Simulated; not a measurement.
The americium ion Am11+, 84 electrons, occupied as [Hg] 5f2 6p2. Method: scalar-relativistic Kohn-Sham, LDA (Slater exchange, VWN5 correlation), spin-polarised, spherical densities, finite nucleus; open shells are filled with parallel spins first (spin-orbit coupling, left out, can overturn this in heavy ions); Fermi nuclear charge, rms radius 5.9048 fm; computed with a radial shooting solver on a logarithmic mesh with Libxc functionals.

Normalised radial functions P(r) = r R(r), r in bohr:

r,5d down
0.0007065,0.0000
0.00108,0.0000
0.001663,0.0001
0.002562,0.0004
0.003914,0.0012
0.006029,0.0036
0.009287,0.0110
0.01419,0.0311
0.02186,0.0838
0.03367,0.1999
0.05145,0.3863
0.07925,0.5324
0.1221,0.3028
0.1865,-0.4040
0.2873,-0.7141
0.4426,0.2890
0.6763,1.2873
1.042,0.9163
1.605,0.2084
2.452,0.0120
3.777,0.0001

5d down: eigenvalue -282.65 eV, 2 radial nodes at r = 0.149, 0.404 bohr, <r> = 0.797 bohr, 90 % of the charge inside 1.15 bohr.

Timing: the run behind this took 0.3 s of wall time on one thread (processor not recorded).
